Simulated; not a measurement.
Ideal-gas functions of CH3BOSe, SMILES `B[Se]C=O` at 600 K and 1 bar, from a frequency run at PBE0-D4/def2-TZVP.

Molar mass 120.81 g/mol, point group Cs (symmetry number 1), electronic degeneracy 1, moments of inertia 38.619, 156.984, 195.603 u Å². Harmonic wavenumbers (cm⁻¹, unscaled): 125, 198, 370, 445, 655, 690, 761, 904, 924, 1168, 1317, 1847, 2602, 2721, 2946.

Use S(trans) = R[1.5 ln M + 2.5 ln T − 1.1517]; rotational temperatures θ = 24.2544 K / I; S(rot) = R[ln(√π/σ · √(T³/θAθBθC)) + 1.5]; for each mode x = 1.438777 ν̃/T, S = R[x/(eˣ − 1) − ln(1 − e⁻ˣ)] and H = RT x/(eˣ − 1); 1 cm⁻¹ = 0.0119627 kJ/mol; R = 8.31446 J/(mol·K).

By hand: the entropy, in J/(mol·K).

Translation 183.2. Rotation: θ = 0.628, 0.1545, 0.124 K, giving 115.4. Vibration, mode by mode: 18.36, 14.59, 9.58, 8.16, 5.37, 5.02, 4.38, 3.34, 3.22, 2.03, 1.53, 0.54, 0.12, 0.09, 0.06, in all 76.4. Electronic 0.0. Sum 375.0 J/(mol·K).

By hand: H − E and G − E in kJ/mol, counted from the electronic energy.

Zero-point energy ½ × 17673 × 0.0119627 = 105.7; thermal vibration 24.6; translation, rotation and pV give 4 RT = 20.0. H − E = 150.3 kJ/mol, and G − E = 150.3 − 600 × 375.0/1000 = -74.7 kJ/mol.

Vibration gives 20 % of the entropy, 18.4 J/(mol·K) of it from the mode under 150 cm⁻¹: soft modes count most, and the harmonic formula is weakest for them. The sum counts one conformer and one mirror image; others add a mixing term.

Wall-clock times of runs on this molecule (7 atoms): PBE0-D4/def2-TZVP relaxation, 52 s; PBE0-D4/def2-TZVP vibrational analysis, 2.1 min. They ran on 2 threads of Arm Neoverse V1. The hosts were shared, so the times are rough. The program was a development build.
